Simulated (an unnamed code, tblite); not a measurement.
Cost and result up the ladder for Cu(SMe2)(OMe) (C3H9CuOS) (15 atoms). Total charge 0; singlet. Geometry: r2SCAN-D4/def2-SVP.

Cartesian coordinates in Å:
```
Cu 0.761 -0.154 0.075
S -1.235 0.051 0.800
C -2.257 -1.060 -0.224
C -1.826 1.663 0.183
H -2.090 -0.868 -1.293
H -3.318 -0.927 0.034
H -1.946 -2.086 0.016
H -1.677 1.742 -0.903
H -2.889 1.789 0.440
H -1.231 2.433 0.692
O 2.373 -0.305 -0.641
C 3.548 -0.519 0.053
H 3.813 0.297 0.768
H 4.407 -0.593 -0.650
H 3.565 -1.462 0.650
```

The unnamed code on 4 threads of Arm Neoverse V1 on a shared host; xTB runs through tblite. Times are rough, summed over both states, and most runs start from the orbitals of an earlier one. No level here is sound enough to serve as a yardstick. The other state is a triplet.

The xTB rows come from tblite. HOMO above LUMO, or a gap near zero within one spin, warns that the state may not be the lowest or that an electron is smeared out.

xTB has no spin-polarisation term.

| level | functions | wall time | vertical triplet (eV) | remarks |
| --- | --- | --- | --- | --- |
| GFN2-xTB | 43 | – | 4.11 | – |
| GFN1-xTB | 52 | – | 4.26 | – |
| PBE-D4/def2-TZVP (with forces) | 260 | 14 s | 3.88 | gap within one spin near zero (triplet) |
| r2SCAN-D4/def2-TZVP | 260 | 54 s | 3.92 | – |
